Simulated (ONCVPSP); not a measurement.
## How hard is this lithium ONCV potential?

```json
{
  "Element": "Li",
  "Generator": "ONCVPSP 4.0.1",
  "Type": "optimised norm-conserving Vanderbilt (ONCV)",
  "Functional": "PBE",
  "Relativity": "scalar-relativistic",
  "Frozen core": "[He]",
  "Valence charge": "1",
  "Reference configuration": "2s1",
  "Partial waves": "2s: rc 3.40 bohr, ncon 3, nbas 6, qcut 1.8 1/bohr, 2 projectors, debl 2.6 Ha; p scattering state at 0.39 Ha: rc 3.40 bohr, ncon 4, nbas 7, qcut 2.7 1/bohr, 1 projector",
  "Local potential": "polynomial inside 2.50 bohr (lpopt 5, dvloc0 -1 Ha)",
  "Core correction": "none"
}
```

In the p channel the program set the typed energies aside and used 0.050 Ha.

For each optimised wave give the share of its norm inside rc, the residual kinetic energy above qcut (Ha) and the cutoffs (Ha) for errors of 10, 1, 0.1 and 0.01 mHa per electron.

```
         wave  norm inside rc  residual KE  10 mHa  1 mHa  0.1 mHa     0.01 mHa
           2s           0.440      2.4e-04     0.2    1.1      3.0          8.0
s projector 2           0.181      3.6e-01    12.4   27.8     62.2  not reached
p projector 1           0.150      3.0e-05     0.8    2.0      3.1          6.5
```

The occupied waves need 1.1 Ha and 3.0 Ha for 1 and 0.1 mHa. The cutoffs count occupied waves only; projector 2 of the s channel, the hardest unoccupied one, needs 28 Ha at the loose tolerance. Note: no bound ghost flagged; GHOST(+) flagged for s at 80.5 eV, s at 307.6 eV. 1 of 2 tests not solved or not reliable.

The ONCVPSP run behind this took 2.4 s of wall time on one thread (processor not recorded).
